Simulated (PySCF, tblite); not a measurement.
Isomers of C8H9F, one GFN2-xTB conformer each. Single-point energies are computed at PBE0/pcSseg-1 (PySCF, gas phase, no added dispersion term), electronic only.

Task: Rank them by PBE0/pcSseg-1 energy, lowest first (kJ/mol).
A. `[F:1][CH2:2][C:3]1=[CH:4][CH2:5][CH:6]=[CH:7][CH:8]=[CH:9]1` with F1–C2–C3–C4 9°, C3–C4–C5–C6 -71°, C4–C5–C6–C7 71°, C6–C7–C8–C9 -35°, C2–C3–C9–C8 -143°
B. `[CH2:1]=[C:2]1[CH2:3][C@H:4]([F:5])[C:6](=[CH2:7])[C:8]1=[CH2:9]` with C1–C2–C3–C4 159°, C2–C3–C4–F5 146°, C3–C4–C6–C7 157°, C4–C6–C8–C9 -171°
C. `[CH2:1]=[CH:2][C:3](=[CH2:4])[C:5]1=[CH:6][C@H:7]([F:8])[CH2:9]1` with C1–C2–C3–C4 156°, C2–C3–C5–C6 -19°
D. `[CH2:1]=[C:2]1[C:3](=[CH2:4])[CH:5]([CH2:6][F:7])[C:8]1=[CH2:9]` with C3–C5–C6–F7 -79°

Result: A (0.0), B (27.0), D (118.1), C (118.7).

As drawn, the highest has a four-membered ring, which the lowest lacks. Neighbours about 10 kJ/mol apart or less (C=C1C(=C)C(CF)C1=C and C=CC(=C)C1=C[C@H](F)C1) can change places with a better method, another conformer or zero-point energy. GFN2-xTB itself gives, in the same order: 0.0, 12.2, 95.1, 119.4. Both levels put the same isomer lowest; measured from each level's own lowest isomer, the values differ by up to 23.0 kJ/mol (C=C1C(=C)C(CF)C1=C: 95.1 against 118.1).

Task: Which frontier levels, dipoles and rotational constants go with these structures?

Result: 
```tsv
SMILES	HOMO (eV, PBE0/pcSseg-1)	LUMO (eV)	dipole (D)	A, B, C (MHz)
FCC1=CCC=CC=C1	-6.68	-0.95	1.50	3209, 1179, 942.4
C=C1C[C@H](F)C(=C)C1=C	-6.57	-1.78	1.54	2457, 1566, 983.1
C=C1C(=C)C(CF)C1=C	-6.66	-1.78	1.69	2375, 1360, 910.5
C=CC(=C)C1=C[C@H](F)C1	-6.79	-1.41	2.10	3229, 1010, 813.3
```

Task: What happens when harmonic zero-point energies from GFN2-xTB frequencies are added?

Result: 
```
                SMILES  ZPE (kJ/mol)  electronic (kJ/mol)  with ZPE (kJ/mol)
        FCC1=CCC=CC=C1         378.2                  0.0                0.0
C=C1C[C@H](F)C(=C)C1=C         373.9                 27.0               22.7
    C=C1C(=C)C(CF)C1=C         370.5                118.1              110.4
C=CC(=C)C1=C[C@H](F)C1         372.0                118.7              112.5
```

The zero-point energies span 7.7 kJ/mol. The order is unchanged.

Wall time of the runs with 18 atoms in the input: PBE0/pcSseg-1 NMR shielding in PySCF (4 runs), 61 s to 2.6 min each. They ran on one thread of Arm Neoverse N1 or Intel Xeon at 2.5 GHz. Each time covers all that its run computed. The hosts were shared with other jobs, which can slow a run.
